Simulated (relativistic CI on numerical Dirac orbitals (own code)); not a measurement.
Fl54+: computed level list

Calculated at this level of theory: Dirac-Coulomb-Breit CI, separate exchange-only KLI orbitals for each configuration, QED by a radiative potential, unscaled Slater integrals (own radial code, finite nucleus).

Configuration list (outside the closed core [Kr]): 4d10 4f14, 4d10 4f13 5s, 4d10 4f12 5s2, 4d10 4f13 5p, 4d10 4f12 5s 5p, 4d9 4f14 5s, 4d9 4f13 5s2, 4d10 4f13 5d, 4d10 4f12 5s 5d, 4d10 4f12 5p2, 4d9 4f13 5s 5p, 4d9 4f14 5p, 4d10 4f13 5f, 4d10 4f12 5p 5d, 4d8 4f14 5s2, 4d10 4f13 6s. Levels of other configurations are missing.

```
No.    Configuration  Term  J  E (10³ cm⁻¹)    %  Next component (%)  Landé g            jj configuration (%)
  1        4d10 4f14    1S  0           0.0  100                                                 closed (100)
  2     4d10 4f13 5s   3F°  4        3418.1  100                        1.240                4f7/2^7 5s (100)
  3     4d10 4f13 5s   1F°  3        3429.1   54              46 3F°    1.028                4f7/2^7 5s (100)
  4     4d10 4f13 5s   3F°  2        3755.7  100                        0.655        4f5/2^5 4f7/2^8 5s (100)
  5     4d10 4f13 5s   3F°  3        3764.6   54              46 1F°    1.035        4f5/2^5 4f7/2^8 5s (100)
  6     4d10 4f13 5p    3D  3        4373.7   56               29 3F    1.196             4f7/2^7 5p1/2 (100)
  7     4d10 4f13 5p    3G  4        4381.8   42               33 1G    1.072             4f7/2^7 5p1/2 (100)
  8     4d10 4f13 5p    3G  3        4712.8   74               18 1F    0.813     4f5/2^5 4f7/2^8 5p1/2 (100)
  9     4d10 4f13 5p    3F  2        4729.0   44               33 1D    0.881     4f5/2^5 4f7/2^8 5p1/2 (100)
 10    4d10 4f12 5s2    3H  6        6935.7   91                8 1I    1.143                    4f7/2^6 (99)
 11    4d10 4f12 5s2    3F  4        6953.2   60               36 1G    1.133                   4f7/2^6 (100)
 12     4d10 4f13 5p    1D  2        6961.2   54               42 3D    1.048              4f7/2^7 5p3/2 (99)
 13     4d10 4f13 5p    3G  5        6963.8  100                        1.191             4f7/2^7 5p3/2 (100)
 14     4d10 4f13 5p    1F  3        6980.0   42               40 3D    1.133              4f7/2^7 5p3/2 (99)
 15     4d10 4f13 5p    3F  4        7001.5   72               24 1G    1.172             4f7/2^7 5p3/2 (100)
 16    4d10 4f12 5s2    1D  2        7022.3   52               30 3P    1.086                    4f7/2^6 (99)
 17    4d10 4f12 5s2    3P  0        7135.2   54               45 1S                             4f7/2^6 (98)
 18    4d10 4f12 5s2    3H  5        7265.3  100                        1.023           4f5/2^5 4f7/2^7 (100)
 19     4d10 4f13 5p    3D  1        7280.7  100                        0.485     4f5/2^5 4f7/2^8 5p3/2 (100)
 20    4d10 4f12 5s2    1G  4        7288.4   38               36 3F    1.031            4f5/2^5 4f7/2^7 (99)
 21    4d10 4f12 5s2    3F  3        7294.5  100                        1.073           4f5/2^5 4f7/2^7 (100)
 22     4d10 4f13 5p    3G  4        7309.8   54               42 1G    1.028     4f5/2^5 4f7/2^8 5p3/2 (100)
 23     4d10 4f13 5p    3F  2        7319.7   53               34 3D    0.870      4f5/2^5 4f7/2^8 5p3/2 (99)
 24     4d10 4f13 5p    3F  3        7335.9   49               25 1F    0.985     4f5/2^5 4f7/2^8 5p3/2 (100)
 25    4d10 4f12 5s2    3P  2        7354.9   57               38 3F    1.148            4f5/2^5 4f7/2^7 (98)
 26    4d10 4f12 5s2    1I  6        7366.2   91                8 3H    1.003            4f5/2^5 4f7/2^7 (99)
 27    4d10 4f12 5s2    3P  1        7395.9  100                        1.491           4f5/2^5 4f7/2^7 (100)
 28    4d10 4f12 5s2    3H  4        7615.3   71               25 1G    0.854            4f5/2^4 4f7/2^8 (99)
 29    4d10 4f12 5s2    3F  2        7673.3   45               42 1D    0.901            4f5/2^4 4f7/2^8 (98)
 30  4d10 4f12 5s 5p   5G°  6        7787.6   37              20 5H°    1.185           4f7/2^6 5s 5p1/2 (99)
 31  4d10 4f12 5s 5p   3G°  4        7807.9   22              19 3F°    1.176          4f7/2^6 5s 5p1/2 (100)
 32    4d10 4f12 5s2    1S  0        7814.7   54               45 3P                     4f5/2^4 4f7/2^8 (98)
 33      4d9 4f14 5s    3D  3        7834.3   99   1 4d10 4f13 5p 3D    1.322                 4d5/2^5 5s (99)
 34  4d10 4f12 5s 5p   3I°  7        7854.8   46              26 5H°    1.171           4f7/2^6 5s 5p1/2 (99)
 35      4d9 4f14 5s    1D  2        7855.6   58               41 3D    1.057                 4d5/2^5 5s (99)
 36  4d10 4f12 5s 5p   3H°  6        7860.4   28              23 3I°    1.107           4f7/2^6 5s 5p1/2 (99)
 37  4d10 4f12 5s 5p   3G°  5        7862.5   41              22 3H°    1.113           4f7/2^6 5s 5p1/2 (99)
 38  4d10 4f12 5s 5p   3G°  5        7874.6   39              16 5F°    1.178          4f7/2^6 5s 5p1/2 (100)
 39  4d10 4f12 5s 5p   3F°  4        7878.3   26              21 1G°    1.101          4f7/2^6 5s 5p1/2 (100)
 40  4d10 4f12 5s 5p   3D°  3        7878.8   25              24 3F°    1.078          4f7/2^6 5s 5p1/2 (100)
 41  4d10 4f12 5s 5p   3D°  2        7879.9   27              26 3F°    1.120           4f7/2^6 5s 5p1/2 (99)
 42  4d10 4f12 5s 5p   3D°  1        7946.6   40              21 3P°    0.936           4f7/2^6 5s 5p1/2 (98)
 43  4d10 4f12 5s 5p   3D°  3        7947.1   27              26 3F°    1.178           4f7/2^6 5s 5p1/2 (99)
 44  4d10 4f12 5s 5p   3F°  2        7948.4   25              22 1D°    1.089           4f7/2^6 5s 5p1/2 (99)
 45  4d10 4f12 5s 5p   3P°  0        7997.3   63              32 5D°                    4f7/2^6 5s 5p1/2 (98)
 46  4d10 4f12 5s 5p   3P°  1        8064.4   41              18 5D°    1.365           4f7/2^6 5s 5p1/2 (98)
 47  4d10 4f12 5s 5p   5I°  5        8122.0   27              21 5H°    1.016  4f5/2^5 4f7/2^7 5s 5p1/2 (100)
 48  4d10 4f12 5s 5p   3G°  4        8143.0   24              16 3H°    1.029  4f5/2^5 4f7/2^7 5s 5p1/2 (100)
 49  4d10 4f12 5s 5p   5G°  3        8149.9   29              24 5F°    1.083  4f5/2^5 4f7/2^7 5s 5p1/2 (100)
 50  4d10 4f12 5s 5p   5I°  6        8186.4   30              30 3I°    1.071  4f5/2^5 4f7/2^7 5s 5p1/2 (100)
 51  4d10 4f12 5s 5p   3H°  5        8190.7   28              21 3I°    1.037  4f5/2^5 4f7/2^7 5s 5p1/2 (100)
 52  4d10 4f12 5s 5p   3G°  4        8198.5   29              21 3H°    0.970  4f5/2^5 4f7/2^7 5s 5p1/2 (100)
 53  4d10 4f12 5s 5p   5F°  2        8202.7   22              22 3D°    1.129   4f5/2^5 4f7/2^7 5s 5p1/2 (98)
 54  4d10 4f12 5s 5p   3G°  5        8213.8   29              20 3H°    1.094  4f5/2^5 4f7/2^7 5s 5p1/2 (100)
 55  4d10 4f12 5s 5p   1G°  4        8215.0   21              20 3F°    1.025   4f5/2^5 4f7/2^7 5s 5p1/2 (99)
 56  4d10 4f12 5s 5p   3G°  3        8220.1   27              27 3F°    1.002   4f5/2^5 4f7/2^7 5s 5p1/2 (99)
 57  4d10 4f12 5s 5p   5G°  4        8221.9   30              25 3F°    1.155  4f5/2^5 4f7/2^7 5s 5p1/2 (100)
 58  4d10 4f12 5s 5p   3G°  3        8223.5   27              19 3F°    1.039   4f5/2^5 4f7/2^7 5s 5p1/2 (99)
 59  4d10 4f12 5s 5p   3K°  6        8225.6   38              31 3I°    0.993   4f5/2^5 4f7/2^7 5s 5p1/2 (99)
 60  4d10 4f12 5s 5p   3F°  2        8234.7   29              23 3D°    1.059   4f5/2^5 4f7/2^7 5s 5p1/2 (99)
 61  4d10 4f12 5s 5p   5D°  1        8248.3   42              27 5P°    1.618  4f5/2^5 4f7/2^7 5s 5p1/2 (100)
 62  4d10 4f12 5s 5p   3D°  3        8283.6   29              20 5D°    1.212   4f5/2^5 4f7/2^7 5s 5p1/2 (98)
 63  4d10 4f12 5s 5p   3D°  2        8283.9   24              14 5G°    1.127   4f5/2^5 4f7/2^7 5s 5p1/2 (96)
 64  4d10 4f12 5s 5p   3K°  7        8288.5   37              30 3I°    1.049   4f5/2^5 4f7/2^7 5s 5p1/2 (99)
 65  4d10 4f12 5s 5p   3P°  1        8290.6   33              20 3D°    1.106   4f5/2^5 4f7/2^7 5s 5p1/2 (97)
 66  4d10 4f12 5s 5p   3H°  6        8291.2   38              28 3K°    1.025   4f5/2^5 4f7/2^7 5s 5p1/2 (99)
 67  4d10 4f12 5s 5p   3I°  5        8297.9   35              29 1H°    0.952   4f5/2^5 4f7/2^7 5s 5p1/2 (98)
 68  4d10 4f12 5s 5p   5D°  2        8325.2   33              25 3P°    1.402   4f5/2^5 4f7/2^7 5s 5p1/2 (93)
 69  4d10 4f12 5s 5p   3P°  0        8325.4   49              28 5D°           4f5/2^5 4f7/2^7 5s 5p1/2 (100)
 70  4d10 4f12 5s 5p   3D°  1        8327.7   48              21 5P°    1.226  4f5/2^5 4f7/2^7 5s 5p1/2 (100)
```

Energies count from the lowest computed level; ° marks odd parity. Filled j subshells are mostly left out of the jj labels.

The mean weight of the leading LS term, summed over parents, in these 70 levels is 49 %, and that of the leading jj configuration (from the same eigenvectors) 99 %, so jj coupling describes them better and the LS labels are nominal.

At this charge energies of transitions that change n are usually good to better than 1 %, and those within a shell (Δn = 0) to a few per cent.

LS names give the leading component of a level, which can be under half, so a name can repeat, a term be missing and a line seem to break the LS rules.

Time and hardware: the run behind this took 2.6 s (wall time) on one thread (processor not recorded).
